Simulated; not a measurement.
Calculation: B3LYP-D3(BJ)/def2-TZVP run with an electronic-structure code. No frequencies were computed at this level.

Input:
```yaml
crystal:
  periodic: [false, false, false]
  atoms:
    - { symbol: C, position_ang: [-1.935796, -1.012862, -1.732931] }
    - { symbol: C, position_ang: [-1.636495, -0.572578, -0.514514] }
    - { symbol: C, position_ang: [-0.326331, -0.112034, -0.124541] }
    - { symbol: C, position_ang: [-0.063503, 0.323718, 1.110963] }
    - { symbol: O, position_ang: [1.103431, 0.780789, 1.6163] }
    - { symbol: C, position_ang: [2.218112, 0.81911, 0.756658] }
    - { symbol: H, position_ang: [-1.197341, -1.051126, -2.516997] }
    - { symbol: H, position_ang: [-2.924621, -1.349547, -1.990528] }
    - { symbol: H, position_ang: [-2.397895, -0.54488, 0.254271] }
    - { symbol: H, position_ang: [0.437396, -0.13746, -0.887736] }
    - { symbol: H, position_ang: [-0.828756, 0.349243, 1.875837] }
    - { symbol: H, position_ang: [3.042741, 1.21186, 1.348905] }
    - { symbol: H, position_ang: [2.036235, 1.477296, -0.098841] }
    - { symbol: H, position_ang: [2.472821, -0.18153, 0.393326] }
basis:
  gaussian: { orbitals: def2-tzvp }
hamiltonian:
  xc: b3lyp
  dispersion: d3bj
relax:
  max_steps: 150
```

Output:

```
Functional definition: B3LYP
1403 factors; their error is unknown
mean field evaluation 1: about -7352.5821 eV, gradient 7.0e1 eV
mean field evaluation 2: about -7347.9535 eV, gradient 8.0e1 eV
mean field evaluation 4: about -7364.1198 eV, gradient 7.5e0 eV
mean field evaluation 8: about -7364.2346 eV, gradient 6.5e-1 eV
mean field evaluation 16: about -7364.2352 eV, gradient 4.1e-4 eV
mean field -7364.23517710 eV, -270.6306511004 hartree, gradient 4.2e-5 eV, S^2 0.000000; 0 other end points of the search recorded, 0 dependent functions left out
reference -7364.23547914 eV, -270.6306622004 hartree; 23, 23 occupied and 211, 211 virtual orbitals, 1403 factors
relax step   1: F+E_penalty+E_count = -7364.69901634 eV  Δ(F+E_penalty+E_count) = +0.000e0 eV  max|allowed force component| = 3.424e-1 eV/Å  Δτ_max = 0.0000 Å  (31 SCF iters, accepted)
these checks for a lower state are left out or cut short: starts, cluster_reference, orbital_swaps, neighbouring_geometries, increment
1403 factors; their error is unknown
mean field -7364.24389073 eV, -270.6309713204 hartree, gradient 1.2e-5 eV, S^2 0.000000; 0 other end points of the search recorded, 0 dependent functions left out
reference -7364.24419280 eV, -270.6309824215 hartree; 23, 23 occupied and 211, 211 virtual orbitals, 1403 factors
relax step   2: F+E_penalty+E_count = -7364.70744909 eV  Δ(F+E_penalty+E_count) = -8.433e-3 eV  max|allowed force component| = 1.711e-1 eV/Å  Δτ_max = 0.0219 Å  (33 SCF iters, accepted)
these checks for a lower state are left out or cut short: starts, cluster_reference, orbital_swaps, neighbouring_geometries, increment
1403 factors; their error is unknown
mean field evaluation 32: about -7364.2457 eV, gradient 1.1e-5 eV
mean field -7364.24574743 eV, -270.6310395531 hartree, gradient 1.2e-5 eV, S^2 0.000000; 0 other end points of the search recorded, 0 dependent functions left out
reference -7364.24604947 eV, -270.6310506529 hartree; 23, 23 occupied and 211, 211 virtual orbitals, 1403 factors
relax step   3: F+E_penalty+E_count = -7364.70922266 eV  Δ(F+E_penalty+E_count) = -1.774e-3 eV  max|allowed force component| = 2.978e-2 eV/Å  Δτ_max = 0.0154 Å  (34 SCF iters, accepted)
these checks for a lower state are left out or cut short: starts, cluster_reference, orbital_swaps, neighbouring_geometries, increment
1403 factors; their error is unknown
mean field -7364.24591824 eV, -270.6310458303 hartree, gradient 1.2e-5 eV, S^2 0.000000; 0 other end points of the search recorded, 0 dependent functions left out
reference -7364.24622032 eV, -270.6310569312 hartree; 23, 23 occupied and 211, 211 virtual orbitals, 1403 factors
relax step   4: F+E_penalty+E_count = -7364.70931632 eV  Δ(F+E_penalty+E_count) = -9.366e-5 eV  max|allowed force component| = 1.019e-2 eV/Å  Δτ_max = 0.0052 Å  (34 SCF iters, accepted)
these checks for a lower state are left out or cut short: starts, cluster_reference, orbital_swaps, neighbouring_geometries, increment
1403 factors; their error is unknown
mean field -7364.24593759 eV, -270.6310465411 hartree, gradient 1.2e-5 eV, S^2 0.000000; 0 other end points of the search recorded, 0 dependent functions left out
reference -7364.24623967 eV, -270.6310576425 hartree; 23, 23 occupied and 211, 211 virtual orbitals, 1403 factors
relax step   5: F+E_penalty+E_count = -7364.70932960 eV  Δ(F+E_penalty+E_count) = -1.329e-5 eV  max|allowed force component| = 3.187e-3 eV/Å  Δτ_max = 0.0030 Å  (33 SCF iters, accepted)
1403 factors; their error is unknown
mean field evaluation 64: about -7364.2459 eV, gradient 5.0e-2 eV
mean field -7364.24593759 eV, -270.6310465411 hartree, gradient 1.2e-5 eV, S^2 0.000000; 1 other end points of the search recorded, 0 dependent functions left out
reference -7364.24623967 eV, -270.6310576425 hartree; 23, 23 occupied and 211, 211 virtual orbitals, 1403 factors
Total energy: -7364.70963169 eV, -270.6480869851 hartree
Atom 0 at    -1.943987    -1.017437    -1.740495 Å, force     0.000837     0.002191    -0.000411 eV/Å
Atom 1 at    -1.623538    -0.571751    -0.522853 Å, force    -0.001735    -0.000312    -0.000279 eV/Å
Atom 2 at    -0.311867    -0.108237    -0.124420 Å, force     0.001541     0.000210     0.000046 eV/Å
Atom 3 at    -0.063988     0.326259     1.119907 Å, force    -0.001828    -0.000610    -0.000001 eV/Å
Atom 4 at     1.098803     0.782701     1.626756 Å, force     0.002906     0.000638    -0.000845 eV/Å
Atom 5 at     2.220623     0.819787     0.756682 Å, force    -0.001608     0.000522     0.003187 eV/Å
Atom 6 at    -1.211968    -1.061205    -2.538573 Å, force    -0.000646    -0.001118     0.000004 eV/Å
Atom 7 at    -2.945645    -1.350221    -1.974542 Å, force     0.000072    -0.000626     0.000190 eV/Å
Atom 8 at    -2.393426    -0.546681     0.244189 Å, force     0.000586    -0.000215     0.000199 eV/Å
Atom 9 at     0.470351    -0.124523    -0.873092 Å, force    -0.000867    -0.000284    -0.000154 eV/Å
Atom 10 at    -0.839169     0.346822     1.876785 Å, force    -0.000552    -0.000326    -0.000569 eV/Å
Atom 11 at     3.047607     1.211475     1.343176 Å, force     0.000914     0.000124    -0.000388 eV/Å
Atom 12 at     2.029958     1.475326    -0.097606 Å, force     0.000096     0.000259    -0.000599 eV/Å
Atom 13 at     2.466244    -0.182316     0.394257 Å, force     0.000284    -0.000454    -0.000380 eV/Å
Dipole moment:     0.251692     0.055867    -0.035388 e Å
```

Cost: around 100 core-seconds (rough).
